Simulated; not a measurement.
Geometry (Å), basis def2-QZVPPD:
```xyz
2

Pt     0.00000     0.00000    -0.16157
O      0.00000     0.00000     1.57532
```

Output of a run of the program:

```
Functional definition: HF
integrals: 0.08 GiB planned
304 factors; integrals over basis functions are off by at most 1.2e0 eV
409 factors; integrals over basis functions are off by at most 8.0e-1 eV
mean field: 0.30 GiB planned
mean field evaluation 1: about -5256.8161 eV, gradient 2.0e1 eV
mean field evaluation 2: about -5257.7086 eV, gradient 1.4e1 eV
mean field evaluation 4: about -5258.4101 eV, gradient 2.0e0 eV
mean field evaluation 8: about -5258.5137 eV, gradient 7.1e-1 eV
mean field evaluation 16: about -5258.7343 eV, gradient 2.1e-6 eV
mean field evaluation 32: about -5257.6652 eV, gradient 2.8e-6 eV
mean field evaluation 64: about -5258.0983 eV, gradient 5.5e0 eV
mean field evaluation 96: about -5258.2816 eV, gradient 5.1e0 eV
mean field evaluation 128: about -5257.6146 eV, gradient 2.2e0 eV
mean field evaluation 160: about -5258.7342 eV, gradient 3.3e-2 eV
mean field evaluation 192: about -5257.6216 eV, gradient 3.8e0 eV
mean field evaluation 224: about -5257.7081 eV, gradient 1.4e1 eV
mean field evaluation 256: about -5258.7341 eV, gradient 3.3e-2 eV
mean field -5258.73433522 eV, -193.2549223213 hartree, gradient 2.1e-6 eV, S^2 1.156585; 24 other end points of the search recorded, 0 dependent functions left out
5 core orbitals not correlated
reference -5258.73433522 eV, -193.2549223213 hartree; 9, 8 occupied and 140, 141 virtual orbitals, 409 factors
second order -17.44239610 eV of doubles, -0.00000000 eV of singles
Total energy: -5276.17673132 eV, -193.8959185552 hartree
```

Write an input that produces this run.

One answer among several that fit: 
Input:
```yaml
crystal:
  periodic: [false, false, false]
  atoms:
    - {symbol: Pt, position_ang: [-0.00000000, -0.00000000, -0.16157079]}
    - {symbol: O, position_ang: [0.00000000, 0.00000000, 1.57531520]}
basis:
  gaussian:
    orbitals: def2-QZVPPD.json
    fitting: {mean_field: def2-universal-jkfit, correlation: def2-QZVPPD-RIFIT.json}
total_charge: -1
magnetization: {spin_polarized: true, initial_magnetization: 1}
correlation: {method: mp2, electrons: outside_noble_gas}
```
A basis named .json is the Basis Set Exchange file of that set.

This state (charge -1, doublet) is run at the relaxed geometry of the species with charge 0 and multiplicity 3.

The determinant is spin-contaminated: <S^2> is 1.16 against 0.75 for a pure state.
